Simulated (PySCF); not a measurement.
# Spin–spin coupling constants

Bonds: Ga1-N2, Ga1-F15, Ga1-F16, Ga1-F17, N2-C3, N2-C4, N2-C5. C3 carries H6, H7, H8; C4 carries H9, H10, H11; C5 carries H12, H13, H14.

Couplings: PBE/pcJ-1 (pcSseg-1 on Ga) (spin–dipole term only in couplings to heteroatoms) in PySCF, geometry PBE0-D3(BJ)/def2-SVP; gas phase, one conformer, non-relativistic. Couplings are averaged over pairs made equivalent by symmetry, fast rotation or ring inversion, so a value needn't be that of the named pair in this geometry, while other rotamers aren't included; one pair stands for each set, and the list holds those of at least 0.8 Hz over up to four bonds.

Isotopes: ¹³C, ¹H, ¹⁵N, ¹⁹F.

```tsv
pair	bonds	J (Hz)
N2, C3	1	?
C3, H6	1	133.8
N2, F15	2	-1.4
H6, H7	2	?
F15, F16	2	-127.5
C3, H9	3	5.0
```

Question: Estimate the withheld couplings, with signs.

Answer: 
- ¹J(N2,C3) = -2.3 Hz (bond length 1.470 Å)
- ²J(H6,H7) = -11.0 Hz (mean over equivalent pairs that range from -12.8 to -10.0 Hz in this conformer)

Relativistic effects of the heavier atoms present are left out.

Time and hardware: the PBE/pcJ-1 Ga:pcSseg-1 indirect spin-spin coupling run behind this (17 atoms in its input) took 55 s of wall time on one thread of AMD EPYC 9R45, with a peak memory of 1.3 GiB. The host was shared with other jobs.
